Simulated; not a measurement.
Po II, 83 electrons, occupied as [Hg] 6p3. Method: Dirac Kohn-Sham, PBEsol, spin-unpolarised, spherical densities, point nucleus; open shells fill j = l - 1/2 first; computed with a radial shooting solver on a logarithmic mesh with Libxc functionals.

Normalised radial functions P(r) = r R(r) (large component), r in bohr:

```
   r/bohr * 5d3/2, o 5d5/2, + 6p1/2 (the largest magnitude, 1.05, reaches the edge; | marks zero, & curves that meet)
0.0009448                             &
  0.00128                             &
 0.001735                             &
 0.002371                             &
 0.003213                             &
 0.004354                             &+
 0.005901                             &+
 0.007998                             &+
  0.01084                             & +
  0.01469                             & +
  0.01991                             |& +
   0.0272                             | &+
  0.03686                             |  &
  0.04996                             |+   o*
  0.06771                            +|       &
  0.09176                          +  |        o*
   0.1244                         +   |       &
   0.1685                            +|*o
   0.2284                    *o       |   +
   0.3121               &             |     +
   0.4229                     &       +
   0.5732                     +       |      o *
   0.7768                     +       |                     o*
    1.053                             |+                         &
    1.427                             |            +      *o
    1.934                             |         *o       +
    2.621                             |   &            +
     3.58                             |&        +
    4.852                             &   +
    6.576                             &+
    8.912                             &
```

5d3/2: eigenvalue -42.878 eV, 2 radial nodes at r = 0.174, 0.493 bohr, <r> = 1.15 bohr, 90 % of the charge inside 1.72 bohr. 5d5/2: eigenvalue -39.429 eV, 2 radial nodes at r = 0.179, 0.506 bohr, <r> = 1.19 bohr, 90 % of the charge inside 1.78 bohr. 6p1/2: eigenvalue -14.637 eV, 4 radial nodes at r = 0.0607, 0.179, 0.425, 1.03 bohr, <r> = 2.42 bohr, 90 % of the charge inside 3.56 bohr.

Cost: the run behind this took 0.18 s (wall time) on one thread (processor not recorded).
